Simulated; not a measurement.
Ideal-gas functions of FH$_{3}$OSSi (`O[SiH](F)S`) at 800 K and 1 bar, from a frequency run at PBE0-D4/def2-TZVP.

Molar mass 98.17 g/mol, point group C1 (symmetry number 1), electronic degeneracy 1, moments of inertia 77.47, 147.644, 203.313 u Å². Harmonic wavenumbers (cm⁻¹, unscaled): 144, 203, 258, 325, 352, 527, 712, 781, 840, 854, 896, 982, 2299, 2712, 3914.

Use S(trans) = R[1.5 ln M + 2.5 ln T − 1.1517]; rotational temperatures θ = 24.2544 K / I; S(rot) = R[ln(√π/σ · √(T³/θAθBθC)) + 1.5]; for each mode x = 1.438777 ν̃/T, S = R[x/(eˣ − 1) − ln(1 − e⁻ˣ)] and H = RT x/(eˣ − 1); 1 cm⁻¹ = 0.0119627 kJ/mol; R = 8.31446 J/(mol·K).

Q: By hand: the entropy, in J/(mol·K).

A: Translation 186.6. Rotation: θ = 0.3131, 0.1643, 0.1193 K, giving 121.8. Vibration, mode by mode: 19.57, 16.74, 14.77, 12.90, 12.25, 9.06, 6.80, 6.14, 5.63, 5.52, 5.19, 4.59, 0.69, 0.37, 0.06, in all 120.3. Electronic 0.0. Sum 428.7 J/(mol·K).

Q: By hand: H − E and G − E in kJ/mol, counted from the electronic energy.

A: Zero-point energy ½ × 15799 × 0.0119627 = 94.5; thermal vibration 48.0; translation, rotation and pV give 4 RT = 26.6. H − E = 169.1 kJ/mol, and G − E = 169.1 − 800 × 428.7/1000 = -173.9 kJ/mol.

Vibration gives 28 % of the entropy, 19.6 J/(mol·K) of it from the mode under 150 cm⁻¹: soft modes count most, and the harmonic formula is weakest for them. The sum counts one conformer and one mirror image; others add a mixing term.

Wall times of runs on this molecule (7 atoms): PBE0-D4/def2-TZVP relaxation, 28 s; PBE0-D4/def2-TZVP vibrational analysis, 82 s. They ran on 2 threads of Arm Neoverse V2. The hosts were shared, and the program was a development build.
